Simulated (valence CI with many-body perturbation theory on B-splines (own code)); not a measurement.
Results of a calculation; reference values are marked as such.
# Ladder of approximations for At III

Level of theory: configuration interaction combined with many-body perturbation theory (CI+MBPT): five valence electrons over a frozen Dirac-Fock core [Xe] 4f14 5d10, radial functions for each j: 9 s, 9 p, 8 d, 6 f, 3 g, 1 h, with the one-electron correlation potential Σ1, the two-electron term Σ2, the three-electron term Σ3, Breit, model QED; selected CI, second order for the rest, scaled by the run's own slope (own B-spline code, finite nucleus).

No measured levels were compared; by estimate levels hold to about 250 cm⁻¹ or 0.2 % of their energy and the worst to 1 %, as in measured heavy ions of charge 2 to 7. Core correlation moves these levels by up to 10000 cm⁻¹, and in measured spectra 5 to 20 % of such shifts remained as error; rates that hang on mixing are uncertain with them. Among the levels kept, up to 1000 cm⁻¹ of a level comes from second order outside the variational space, and about a tenth of that is noise between levels of different J, which matters for small intervals.

Each rung adds one term. CI alone is the Dirac-Coulomb CI over the frozen core; QED comes last and gives the full result, which names the levels. Energies are above (6s^2 6p1/2^2 6p3/2) J=3/2 on the same rung, in cm⁻¹. A blank means that the level has no clear partner on that rung.

Levels are named by their leading jj configuration (3d3/2^4 stands for four electrons in 3d with j = 3/2), which in mixed levels can hold well under half, so a name can repeat and another be missing. Letters in brackets count levels of one name in rising energy.

```tsv
Level	CI alone
(6s^2 6p1/2 6p3/2^2) J=3/2	21212
(6s^2 6p1/2 6p3/2^2) J=5/2	27221
(6s^2 6p1/2 6p3/2^2) J=1/2	36407
(6s^2 6p3/2^3) J=3/2	57968
(6s^2 6p1/2^2 7s) J=1/2	90753
(6s^2 6p1/2^2 6d3/2) J=3/2	91630
(6s^2 6p1/2^2 6d5/2) J=5/2	94261
(6s 6p1/2^2 6p3/2^2) J=5/2	103767
(6s^2 6p1/2^2 7p1/2) J=1/2	113134
(6s^2 6p1/2 6p3/2 6d3/2) J=3/2 [a]	109835
(6s^2 6p1/2 6p3/2 7s) J=3/2 [a]	113094
(6s^2 6p1/2 6p3/2 6d3/2) J=5/2 [a]	114928
(6s^2 6p1/2 6p3/2 7s) J=5/2	118252
(6s^2 6p1/2 6p3/2 6d3/2) J=1/2 [a]	116810
(6s^2 6p1/2 6p3/2 6d5/2) J=7/2 [a]	116340
(6s^2 6p1/2^2 7p3/2) J=3/2	120592
```

(1) What do these energies become with core correlation, Breit and QED?

(2) How does the ionisation energy move along the ladder, and which term matters most?

## Answers

(1) (6s^2 6p1/2 6p3/2^2) J=3/2 23244 (+2032); (6s^2 6p1/2 6p3/2^2) J=5/2 29190 (+1969); (6s^2 6p1/2 6p3/2^2) J=1/2 38119 (+1712); (6s^2 6p3/2^3) J=3/2 62058 (+4090); (6s^2 6p1/2^2 7s) J=1/2 93712 (+2960); (6s^2 6p1/2^2 6d3/2) J=3/2 96677 (+5048); (6s^2 6p1/2^2 6d5/2) J=5/2 100203 (+5942); (6s 6p1/2^2 6p3/2^2) J=5/2 110324 (+6557); (6s^2 6p1/2^2 7p1/2) J=1/2 116429 (+3296); (6s^2 6p1/2 6p3/2 6d3/2) J=3/2 [a] 117184 (+7349); (6s^2 6p1/2 6p3/2 7s) J=3/2 [a] 118576 (+5482); (6s^2 6p1/2 6p3/2 6d3/2) J=5/2 [a] 122077 (+7149); (6s^2 6p1/2 6p3/2 7s) J=5/2 123495 (+5243); (6s^2 6p1/2 6p3/2 6d3/2) J=1/2 [a] 123564 (+6754); (6s^2 6p1/2 6p3/2 6d5/2) J=7/2 [a] 123577 (+7237); (6s^2 6p1/2^2 7p3/2) J=3/2 123991 (+3399).

(2) CI alone 25.975, + Σ1 26.862, + Σ2 26.494, + Σ3 26.497, + Breit 26.495, + QED 26.498 eV. The largest step is Σ1, 0.888 eV. NIST lists 26.58 ± 0.05 eV (semi-empirical).

The run behind this took 15 min of wall time on one thread of Intel Xeon at 2.3 GHz. The host was shared, so the time is rough.
